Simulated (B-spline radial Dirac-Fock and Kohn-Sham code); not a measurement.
**M3 emission of Fm²⁺**

System: Fm²⁺ in the configuration 1s2 2s2 2p6 3s2 3p6 3d10 4s2 4p6 4d10 4f14 5s2 5p6 5d10 5f12 6s2 6p6, inside a Watson sphere of charge -2 and radius 2.2 Å (a model of the Madelung potential; inside it an electron's potential energy is raised by 13.1 eV).

Model: a relativistic independent-particle model: LDA orbitals of the hole state, radiative multipoles to third order, Auger rates from the Coulomb interaction with a continuum orbital, Dirac-Fock energies. Program: a radial B-spline solver.

```
 line  multipole  energy (eV)  width (meV)  share (%)
M3-M4         E1        660.6        0.191     0.0827
M3-M5         E1        920.9         5.04       2.18
M3-N1         E1       3456.5         37.0       16.0
M3-N2         E2       3655.9        0.139     0.0600
M3-N3         E2       4030.9        0.119     0.0515
M3-N4         E1       4343.7         16.8       7.27
   Mγ         E1       4410.3          123       53.3
M3-N6         E2            –        0.365      0.158
M3-N7         E2            –         2.18      0.941
M3-O1         E1       4958.1         9.89       4.28
M3-O4         E1       5260.9         4.01       1.73
M3-O5         E1       5275.2         30.1       13.0
M3-P1         E1       5351.2         1.97      0.854
M3-O7         E2       5412.2        0.165     0.0715
```

The listed lines hold 100.0 % of the radiative rate. A dash stands for an energy that rests on an unreliable hole state. The radiative width is 0.231 eV in the length form and 0.230 eV in the velocity form; the two differ because the transition energies are not eigenvalue differences of the potential that gave the orbitals.

Values without a named source are computed, but for edge energies of neutral atoms, which are taken from tables.
